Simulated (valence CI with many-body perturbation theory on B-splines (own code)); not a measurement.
## Level structure of Ra LXXXIV

Computed by configuration interaction combined with many-body perturbation theory (CI+MBPT): three valence electrons over a frozen Dirac-Fock core [He], a basis of 11 s, 11 p, 10 d, 8 f, 5 g, 2 h functions for each j, with the one-electron correlation potential Σ1, the two-electron term Σ2, the three-electron term Σ3, Breit, model QED; selected CI, second order for the rest, scaled by the run's own slope (own B-spline code, finite nucleus).

The last digits are not significant, and no measured levels were compared; by estimate large intervals hold to a few tenths of a per cent, small ones and those within an open d or f shell to about a per cent.

Levels 181 to 216 of 216, with energies above the lowest level, (2s^2 2p1/2) J=1/2. "Leading %" is the weight of the configuration and term that name the level; weights of strongly mixed levels are sums over their largest components and can fall short. In the jj column 3d3/2^4 stands for four electrons in 3d with j = 3/2. Lifetimes count E1, E2, E3, M1 and M2 decay at the calculated energies, and are blank where another channel may lead or the interval is too uncertain; long ones can be off by a factor of two.

```
No.  Configuration  Term     J  E (× 10³ cm⁻¹)  Leading %      g   Second component  Lifetime              Leading jj
181       2s 2p 5d   2D°   3/2          199070         28  0.985  22 % 2s 2p 5d 4F°   1.19 fs  2s 2p1/2 5d3/2 (100 %)
182       2s 2p 5d   4D°   1/2          199080         52  0.473  43 % 2s 2p 5d 2P°    907 as  2s 2p1/2 5d3/2 (100 %)
183       2s 2p 5d   2F°   5/2          199190         26  1.213  26 % 2s 2p 5d 4D°   1.35 fs   2s 2p1/2 5d5/2 (99 %)
184       2s 2p 5f    4G   5/2          199230         44  0.846   19 % 2s 2p 5f 4F   2.59 fs  2s 2p1/2 5f5/2 (100 %)
185       2s 2p 5f    4F   7/2          199430         26  1.140   24 % 2s 2p 5f 4D   2.68 fs  2s 2p1/2 5f7/2 (100 %)
186       2s 2p 5g   4H°   7/2          199440         41  0.881  20 % 2s 2p 5g 4G°   4.54 fs  2s 2p1/2 5g7/2 (100 %)
187       2s 2p 5d   2F°   7/2          199500         43  1.214  34 % 2s 2p 5d 4F°   1.35 fs  2s 2p1/2 5d5/2 (100 %)
188       2s 2p 5d   2F°   5/2          199510         33  1.176  29 % 2s 2p 5d 2D°   1.34 fs  2s 2p1/2 5d5/2 (100 %)
189       2s 2p 5d   2P°   3/2          199510         39  1.154  29 % 2s 2p 5d 2D°   1.35 fs  2s 2p1/2 5d5/2 (100 %)
190       2s 2p 5f    2G   7/2          199540         41  0.970   31 % 2s 2p 5f 4G   2.62 fs  2s 2p1/2 5f5/2 (100 %)
191       2s 2p 5f    4G   5/2          199550         31  0.902   30 % 2s 2p 5f 2F   2.57 fs  2s 2p1/2 5f5/2 (100 %)
192       2s 2p 5f    4F   3/2          199550         46  0.681   43 % 2s 2p 5f 2D   2.54 fs  2s 2p1/2 5f5/2 (100 %)
193       2s 2p 5g   4F°   9/2          199560         26  1.104  24 % 2s 2p 5g 4G°   4.64 fs  2s 2p1/2 5g9/2 (100 %)
194       2s 2p 5f    2G   9/2          199750         43  1.165   32 % 2s 2p 5f 4G   2.68 fs  2s 2p1/2 5f7/2 (100 %)
195       2s 2p 5f    4D   7/2          199750         31  1.138   30 % 2s 2p 5f 2F   2.69 fs  2s 2p1/2 5f7/2 (100 %)
196       2s 2p 5f    2D   5/2          199750         41  1.096   27 % 2s 2p 5f 2F   2.69 fs  2s 2p1/2 5f7/2 (100 %)
197       2s 2p 5g   2H°   9/2          199760         42  0.967  30 % 2s 2p 5g 4H°   4.55 fs  2s 2p1/2 5g7/2 (100 %)
198       2s 2p 5g   4H°   7/2          199760         33  0.905  30 % 2s 2p 5g 2G°   4.54 fs  2s 2p1/2 5g7/2 (100 %)
199       2s 2p 5g   4G°   5/2          199760         43  0.770  43 % 2s 2p 5g 2F°   4.53 fs  2s 2p1/2 5g7/2 (100 %)
200       2s 2p 5g   2H°  11/2          199870         43  1.134  30 % 2s 2p 5g 4H°   4.65 fs  2s 2p1/2 5g9/2 (100 %)
201       2s 2p 5g   4F°   9/2          199870         33  1.110  31 % 2s 2p 5g 2G°   4.64 fs  2s 2p1/2 5g9/2 (100 %)
202       2s 2p 5g   2F°   7/2          199870         42  1.067  26 % 2s 2p 5g 2G°   4.63 fs  2s 2p1/2 5g9/2 (100 %)
203         2p2 3d    4F   9/2          199890         66  1.222     34 % 2p2 3d 2G   7.52 fs   2p3/2^2 3d5/2 (100 %)
204         2p2 3d    2F   7/2          199890         51  1.218     39 % 2p2 3d 4D   7.35 fs   2p3/2^2 3d5/2 (100 %)
205         2p2 3d    2P   1/2          200050         63  1.118     22 % 2p2 3d 2S    520 as   2p3/2^2 3d5/2 (100 %)
206         2p2 5s    4P   1/2          200210         44  1.991     32 % 2p2 5s 2S   3.90 fs       2p1/2^2 5s (98 %)
207         2p2 3d    2D   5/2          200300         58  1.195     15 % 2p2 3d 2F    240 as   2p3/2^2 3d5/2 (100 %)
208         2p2 3d    2P   3/2          200320         45  1.190     25 % 2p2 3d 2D    206 as    2p3/2^2 3d5/2 (99 %)
209         2p2 5p   2P°   1/2          200370         47  0.655    37 % 2p2 5p 4D°   2.10 fs    2p1/2^2 5p1/2 (98 %)
210         2p2 3d    2D   5/2          200740         67  1.177     11 % 2p2 3d 2F    396 as   2p3/2^2 3d5/2 (100 %)
211         2p2 5p   2P°   3/2          202030         36  1.326    19 % 2p2 5p 4D°   3.06 fs    2p1/2^2 5p3/2 (98 %)
212         2p2 5d    2D   3/2          202110         44  0.791     31 % 2p2 5d 4F   3.06 fs    2p1/2^2 5d3/2 (98 %)
213         2p2 5d    2D   5/2          202570         38  1.193     17 % 2p2 5d 4D   1.36 fs    2p1/2^2 5d5/2 (98 %)
214         2p2 5f   2F°   5/2          202600         42  0.849    29 % 2p2 5f 4G°   2.63 fs    2p1/2^2 5f5/2 (98 %)
215         2p2 5f   2F°   7/2          202800         38  1.136    17 % 2p2 5f 2G°   2.70 fs    2p1/2^2 5f7/2 (98 %)
216         2p2 5g    2G   7/2          202810         42  0.881     27 % 2p2 5g 4H   4.54 fs    2p1/2^2 5g7/2 (98 %)
```

Time and hardware: a run of the calculation behind this took 1.7 min (wall time) on one thread of Arm Neoverse V2. The host was shared with other jobs.
